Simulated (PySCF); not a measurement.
**Spinor energies of Lr(76+) (lawrencium, charge +76)**

Start: [Ar] 3d9; 3d3/2 filled at m_j = -3/2, -1/2, +1/2, +3/2; 3d5/2 filled at m_j = -3/2, -1/2, +1/2, +3/2, +5/2. Calculated with PySCF 2.14 in an even-tempered Gaussian basis (15 s from 30 bohr⁻², ratio 2.8; 13 p from 39 bohr⁻², ratio 2.8; 8 d from 39 bohr⁻², ratio 2.8; 3 f from 140 bohr⁻², ratio 3): generalised Hartree-Fock with the X2C-1e Hamiltonian and a Gaussian nucleus; one run each with spin-orbit coupling (SO) switched off, then screened by Boettger's factors.

| spinor shell | electrons | ε, spin-free (eV) | ε, screened SO (eV) | weight of nominal j (screened SO) | rms radius, screened SO (bohr) |
| --- | --- | --- | --- | --- | --- |
| 1s1/2 | 2 | -159764.1 | -159603.2 | 1.000 | 0.0127 |
| 2s1/2 | 2 | -35883.6 | -35833.3 | 1.000 | 0.0515 |
| 2p1/2 | 2 | -29691.8 | -34892.3 | 1.000 | 0.0426 |
| 2p3/2 | 4 | -29691.8 | -28026.0 | 1.000 | 0.0536 |
| 3s1/2 | 2 | -13197.7 | -13183.4 | 1.000 | 0.130 |
| 3p1/2 | 2 | -11465.2 | -12776.7 | 1.000 | 0.122 |
| 3p3/2 | 4 | -11465.2 | -11028.3 | 1.000 | 0.143 |
| 3d3/2 | 4 | -10262.8 | -10461.6 | 1.000 | 0.122 |
| 3d5/2 | 5 | -10262.8 | -10126.8 | 1.000 | 0.127 |

```json
{"quantity": "E (hartree)", "spin-free": "-31521.74225", "screened SO": "-31708.97234"}
{"quantity": "M_J", "spin-free": "5/2", "screened SO": "5/2"}
{"quantity": "⟨J²⟩", "spin-free": "8.750", "screened SO": "8.750"}
{"quantity": "⟨L²⟩", "spin-free": "6.000", "screened SO": "6.297"}
{"quantity": "⟨S²⟩", "spin-free": "0.750", "screened SO": "1.047"}
```

Each row is a mean over spinors that exchange with the open shell spreads, by up to 39.537 eV (3p3/2).

Breit and QED terms are absent; they matter most for the inner s and p1/2 levels.

Densities and radii are taken from the X2C orbitals without a picture-change correction, which distorts them close to the nucleus.

Without spin-orbit coupling the j labels of p, d and f shells carry no meaning; the spin-free column gives the mean over the occupied spinors of each nl shell.
